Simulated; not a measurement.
CH6Cl2Si2, SMILES `Cl[SiH2]C[SiH2]Cl`. Charge 0, multiplicity 1.

```xyz
11

Cl    1.415    0.806   -2.910
Si    1.263    0.116   -0.977
C    -0.498    0.259   -0.394
Si   -0.810   -0.349    1.336
Cl   -2.799   -0.115    1.808
H     2.169    0.936   -0.138
H     1.712   -1.296   -0.971
H    -0.801    1.310   -0.454
H    -1.138   -0.306   -1.081
H    -0.023    0.428    2.323
H    -0.489   -1.791    1.458
```

Q: What are the harmonic wavenumbers in cm⁻¹ at PBE0-D4/def2-TZVP (finite differences of forces, unscaled)? (Estimate.)

A: The calculation gave: 28, 56, 76, 191, 195, 457, 518, 539, 560, 659, 683, 703, 779, 824, 838, 889, 945, 963, 1023, 1063, 1386, 2238, 2244, 2245, 2251, 3056, 3116.

Q: Is this a minimum?

A: Yes, all 27 modes are real.

Q: Give the ideal-gas thermochemistry at 298.15 K and 1 bar (rigid rotor, harmonic oscillator; point group C2v, symmetry number 2).

A: Zero-point energy 170.6 kJ/mol; H(298) − E = 194.4 kJ/mol; entropy 386.5 J/(mol·K), of which translation 170.9, rotation 117.1, vibration 98.6; G(298) − E = 79.1 kJ/mol. Modes under 100 cm⁻¹ are hindered rotations or soft bends, so the harmonic entropy is rough.

Q: And at 400, 500, 600, 800 and 1000 K?

A: 
```csv
T (K),H − E (kJ/mol),S (J/mol/K),G − E (kJ/mol)
400,208.1,425.8,37.7
500,223.6,460.4,-6.6
600,240.7,491.5,-54.2
800,278.4,545.6,-158.1
1000,319.4,591.3,-271.9
```

Wall-clock times of runs on this molecule (11 atoms): PBE0-D4/def2-TZVP relaxation, 13 s; PBE0-D4/def2-TZVP vibrational analysis, 90 s. They ran on one NVIDIA H100 GPU, with 2 threads (processor not recorded). Some GPUs were shared, so the times are rough. The program was a development build.
